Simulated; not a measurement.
`O[SiH2]C[SiH](O)F` and `O[SiH2]C[SiH2]O` differ in one atom or group.

PBE0-D4/def2-TZVP geometries, multiplicity 1. Each molecule was computed in one conformer, which needn't be the lowest.

```
                                        property  `O[SiH2]C[SiH](O)F`
              HOMO energy (PBE0/def2-TZVPP) / eV                -8.60
           HOMO–LUMO gap (B3LYP/def2-TZVPP) / eV                 8.00
  size of the dipole moment (PBE/def2-TZVPP) / D                 3.02
size of the dipole moment (B3LYP/def2-TZVPP) / D                 3.15
             HOMO–LUMO gap (PBE/def2-TZVPP) / eV                 6.25
               HOMO energy (PBE/def2-TZVPP) / eV                -7.23
```

**Question.** What does the change do to each property? (An estimate is asked.)

**Answer.** Computed: 
```tsv
property	`O[SiH2]C[SiH2]O`	shift
HOMO energy (PBE0/def2-TZVPP) / eV	-8.27	0.33
HOMO–LUMO gap (B3LYP/def2-TZVPP) / eV	7.72	-0.28
size of the dipole moment (PBE/def2-TZVPP) / D	2.63	-0.39
size of the dipole moment (B3LYP/def2-TZVPP) / D	2.76	-0.39
HOMO–LUMO gap (PBE/def2-TZVPP) / eV	5.88	-0.37
HOMO energy (PBE/def2-TZVPP) / eV	-6.79	0.44
```

With PBE0 the HOMO rises by 0.33 eV and the LUMO rises by 0.08 eV, so the gap narrows by about 0.25 eV. PBE moves the HOMO by 0.44 eV and ωB97M-V by 0.24 eV. Dipoles are sizes alone; their direction can turn.

B3LYP here is the variant with VWN-RPA as its local correlation; programs differ in this.

Positive LUMOs are unbound, so they and the gaps depend on the basis.

Wall times of runs on species here (13 atoms): wB97M-V/def2-TZVPP single point (2 runs), 6 to 11 s each; PBE0-D4/def2-TZVPP single point (2 runs), 4.8 to 12 s each; PBE0-D4/def2-TZVP relaxation (2 runs), 35 to 42 s each. They ran on one NVIDIA H100 GPU, with 2 threads of AMD EPYC 7R13. The hosts and some GPUs were shared, so the times are rough. The program was a development build.
